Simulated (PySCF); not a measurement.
Species: nitrosyl bromide, BrNO.
SMILES: `O=NBr`

Computed with PBE0-D3(BJ)/def2-SVP geometry optimisation, gas phase (PySCF 2.14.0).

Masses are those of the commonest isotopes; rigid-rotor values at the optimised geometry. 

Q: What are A, B and C (MHz)?

A: Ia = 5.77, Ib = 134.07, Ic = 139.84 u·Å²; 505379 MHz·u·Å²/I gives A = 87577, B = 3770, C = 3614 MHz.

Q: What kind of rotor is it?

A: A near-prolate asymmetric top; Ray's κ = -0.996.

Q: Give the coordinates in the principal-axis frame, origin at the centre of mass.

A: The sense of each axis is arbitrary; atoms in the order of the calculation.
```
atom  mass (u)   a (Å)   b (Å)  c (Å)
  O1    15.995   2.111  -0.341  0.000
  N2    14.003   1.387   0.526  0.000
 Br3    78.918  -0.674  -0.024  0.000
```

Q: Which types of transition are allowed, and where do some lines up to J = 2 fall?

A: The dipole components are |μa| = 1.83 D, |μb| = 0.06 D, |μc| = 0.00 D; the mirror of this Cs structure is the ab plane, so μc vanishes by symmetry and there are no c-type lines. Intensities carry the squares of the components, which stand as 1.00 : 0.00 (a : b). Some lines, for components of 0.1 D or more:

| type | branch | J(Ka,Kc) | MHz | lower level (cm⁻¹) |
| --- | --- | --- | --- | --- |
| a | Q | 2(1,1) ← 2(1,2) | 467 | 3.529 |
| a | R | 1(0,1) ← 0(0,0) | 7384 | 0.000 |
| a | R | 2(1,2) ← 1(1,1) | 14612 | 3.042 |
| a | R | 2(0,2) ← 1(0,1) | 14767 | 0.246 |
| a | R | 2(1,1) ← 1(1,0) | 14923 | 3.047 |

Stationary, but not proved a minimum. These are rigid-rotor constants of the computed structure; measured ground-state constants (B0) also hold zero-point vibration. Quadrupole hyperfine structure (14N, 79Br) is left out.

Time and hardware: the PBE0-D3(BJ)/def2-SVP geometry optimisation behind this (3 atoms in its input) took 7 s on one thread of Arm Neoverse V1, with a peak memory of 0.28 GiB. The host was shared, so the time is rough.
